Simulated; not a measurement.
The numbers below are computed, except where a source is named.
Species: Cu3+. Configuration: [Ar] 3d7.5 4s0.5 (fractional occupations, a model configuration).

Level of theory: scalar-relativistic Kohn-Sham, BP86, spin-polarised, spherical densities, point nucleus; open shells are filled with parallel spins first (a radial shooting solver on a logarithmic mesh with Libxc functionals).

Energy parts (eV):
| part | energy |
|---|---|
| total | -44970.077 |
| kinetic | 45643.668 |
| electron-nucleus | -106972.041 |
| Hartree | 18169.439 |
| exchange-correlation | -1811.144 |

Orbitals (lengths in bohr, moments of r in powers of bohr; r(max) is where P^2 peaks):
orbital  occ.  eigenvalue (eV)   <1/r>      <r>   r(max)     <r^2>
1s up       1        -8905.235   29.16  0.05213  0.03411  0.003655
1s down     1        -8905.197   29.16  0.05213  0.03411  0.003655
2s up       1        -1116.078   6.325   0.2353   0.1966   0.06532
2s down     1        -1114.423   6.331   0.2351   0.1966   0.06520
2p up       3        -970.2226   6.207   0.2065   0.1583   0.05234
2p down     3        -968.9679   6.212   0.2063   0.1582   0.05221
3s up       1        -166.5539   2.025   0.7020   0.6103    0.5681
3s down     1        -163.3963   2.019   0.7035   0.6110    0.5705
3p up       3        -123.5487   1.883   0.7310   0.6146    0.6282
3p down     3        -120.4342   1.875   0.7333   0.6156    0.6324
3d up       5         -54.3564   1.561   0.8309   0.5808    0.8715
3d down   2.5         -51.2770   1.548   0.8407   0.5844    0.8949
4s up     0.5         -36.6445  0.6567    2.009    1.784     4.555
4s down     0         -34.8849  0.6452    2.043    1.801     4.720

The highest occupied level is 4s up at -36.644 eV. Summed over all electrons, <r^2> = 14.24 bohr^2, which gives a Langevin (diamagnetic) susceptibility term of -11.3 x 10^-6 cm^3/mol. Spin moment in Bohr magnetons: 3.

Time and hardware: the run behind this took 0.16 s on one thread (processor not recorded).
